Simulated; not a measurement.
# A basis-limit estimate, worked out

An elementary step of CH$_{6}$ClNSi, closed shell (CH₆ClNSi ([CH3][NH][SiH2][Cl]) → CH₅NSi ([CH3][N][SiH2]) + HCl; Si–Cl, N–H broken or loosened, Cl–H formed or tightened). “Start” and “end” are the PBE0-D4/def2-TZVP structures reached by relaxing down either side of its saddle point, with the molecules still in contact.

Basis: def2-TZVPP and def2-QZVPP; cores frozen in the correlated methods.

Energies in eV:

| quantity | end | start |
| --- | --- | --- |
| Hartree–Fock, triple zeta (X = 3) | -22973.33606 | -22976.84446 |
| Hartree–Fock, quadruple zeta (X = 4) | -22974.07087 | -22977.57946 |
| MP2 correlation, X = 3 | -19.66003 | -19.11331 |
| MP2 correlation, X = 4 | -21.16703 | -20.63372 |
| CCSD(T) correlation, X = 3 | -21.77343 | -21.25853 |

(1) Work out the step energy at the basis limit: extrapolate Hartree–Fock as E(X) = E∞ + A exp(−7.88 √X) and the MP2 correlation as E(X) = E∞ + B X^−2.97 (the exponents that Neese and Valeev fitted for def2-TZVPP and QZVPP), then add CCSD(T) − MP2 in triple zeta.

The T1 diagnostic stays at or below 0.017.

Results:

(1) Each step is linear, so take the differences first (end − start): Hartree–Fock 3.50840 (X = 3) and 3.50859 (X = 4); MP2 correlation -0.54672 and -0.53331; CCSD(T) correlation -0.51490.
Two points give E∞ = E(4) + w [E(4) − E(3)], with w = 1/(exp(7.88 (2 − √3)) − 1) = 0.1377 for Hartree–Fock and w = 1/((4/3)^2.97 − 1) = 0.7407 for the correlation.
Hartree–Fock: 3.50859 + 0.1377 × 0.00019 = 3.5086 eV.
MP2 correlation: -0.53331 + 0.7407 × 0.01341 = -0.5234 eV.
CCSD(T) − MP2: -0.51490 − (-0.54672) = 0.0318 eV.
Sum: 3.5086 + (-0.5234) + 0.0318 = 3.0170 eV, or 69.57 kcal/mol. Plain CCSD(T) in triple zeta gives 2.9935 eV, so the larger basis shifts the result by 0.0235 eV.

Labels in which every atom is bracketed show which atoms are joined, not bond orders.

For scale, one of the runs: CCSD(T)/def2-TZVPP, 230 basis functions, launched by `dft run in.yaml --threads 4 --pin off --events-out ev --progress --plain --max-ram 9574MiB`. Hardware: 4 CPU threads of an AMD EPYC, shared host. Wall time 2.5 min; peak host memory 3.8 GiB.
